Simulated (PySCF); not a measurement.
Ga(H)2(Cl)(MeCN) (C₂H₅ClGaN), SMILES N#CC.[GaH2][Cl] (of its parts, which are bonded in the computed structure), neutral, multiplicity 1.

Geometry optimised at PBE-D3(BJ)/def2-SVP. The structure was generated by enumeration; whether it is a known compound was not checked.

Method: r2SCAN/def2-TZVP run with PySCF.

Symmetry labels are those of the subgroup Cs that the program uses (full group Cs).

Computed valence orbital energies around the gap with their symmetry:
```csv
orbital,symmetry,energy (eV)
HOMO−7,A',-12.80
HOMO−6,A",-10.01
HOMO−5,A',-10.00
HOMO−4,A',-9.72
HOMO−3,A',-7.62
HOMO−2,A",-7.52
HOMO−1,A',-6.80
HOMO,A",-6.32
LUMO,A',-1.77
LUMO+1,A",-1.69
LUMO+2,A',0.06
LUMO+3,A',0.56
```
